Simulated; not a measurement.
Reactions of `FB(F)[SiH3]`.

Calculated with an electronic-structure code (gas phase, PBE0-D4/def2-TZVP geometries, no zero-point term in ΔE). CBS: MP2 limit from def2 TZ/QZ plus the TZ coupled-cluster correction, frozen cores. This one scheme is used for every species. Functionals use def2-TZVPP. No spin–orbit coupling; open shells (•) take unrestricted orbitals. For Ge outer-core shells are correlated without core-valence functions, which leaves a few kJ/mol of doubt a bond. Scalar relativity is left out up to krypton. One conformer a species, not always the lowest.

```json
{"reaction": "`FB(F)[SiH3]` + NH₃ → `NB(F)[SiH3]` + H–F", "CCSD(T)/CBS(def2) (kJ/mol)": "23"}
{"reaction": "`FB(F)[SiH3]` + NH₃ → `NB(F)F` + SiH₄", "CCSD(T)/CBS(def2) (kJ/mol)": "?"}
{"reaction": "`FB(F)[SiH3]` + `[NH2][AlH2]` → `[NH2][AlH][SiH3]` + `FBF`", "CCSD(T)/CBS(def2) (kJ/mol)": "-33"}
{"reaction": "`FB(F)[SiH3]` + `O[BH][GeH3]` → `OBB(F)[SiH3]` + `[F][GeH3]`", "CCSD(T)/CBS(def2) (kJ/mol)": "135"}
{"reaction": "`FB(F)[SiH3]` + `O=[C]([AlH2])O[SiH3]` → `O=C([SiH3])O[SiH3]` + `F[B](F)[AlH2]`", "CCSD(T)/CBS(def2) (kJ/mol)": "?"}
{"reaction": "`FB(F)[SiH3]` + H₂ → `FB[SiH3]` + H–F", "CCSD(T)/CBS(def2) (kJ/mol)": "?"}
{"reaction": "`FB(F)[SiH3]` + `NC(N)(N)F` → boron trifluoride + `NC(N)(N)[SiH3]`", "CCSD(T)/CBS(def2) (kJ/mol)": "-140"}
{"reaction": "`FB(F)[SiH3]` → `F[B]F`• + `[SiH3]`•", "CCSD(T)/CBS(def2) (kJ/mol)": "381"}
{"reaction": "`FB(F)[SiH3]` + CH₃SH → `CSB(F)[SiH3]` + H–F", "CCSD(T)/CBS(def2) (kJ/mol)": "69"}
```

(1) Fill in the missing values. (An estimate is asked.)

Largest T1 diagnostic: 0.016, for `O=[C]([AlH2])O[SiH3]`.

Answers

(1) The program gave: `FB(F)[SiH3]` + NH₃ → `NB(F)F` + SiH₄: -134.1 kJ/mol; `FB(F)[SiH3]` + `O=[C]([AlH2])O[SiH3]` → `O=C([SiH3])O[SiH3]` + `F[B](F)[AlH2]`: +16.6 kJ/mol; `FB(F)[SiH3]` + H₂ → `FB[SiH3]` + H–F: +142.8 kJ/mol.

Wall times of runs on species here (2 to 14 atoms): PBE0-D4/def2-TZVPP single point (24 runs), 0.05 to 5.5 s each; PBE0-D4/def2-TZVP relaxation (24 runs), 0.15 to 60 s each; CCSD(T)/def2-TZVPP single point (24 runs), 0.1 s to 3.3 min each; PBE0-D4/def2-TZVP vibrational analysis (19 runs), 0.15 s to 1.7 min each. They ran on 2 to 4 threads of various AMD EPYC, Arm Neoverse and Intel Xeon processors (where recorded). Some hosts were shared with other jobs. The program was a development build.
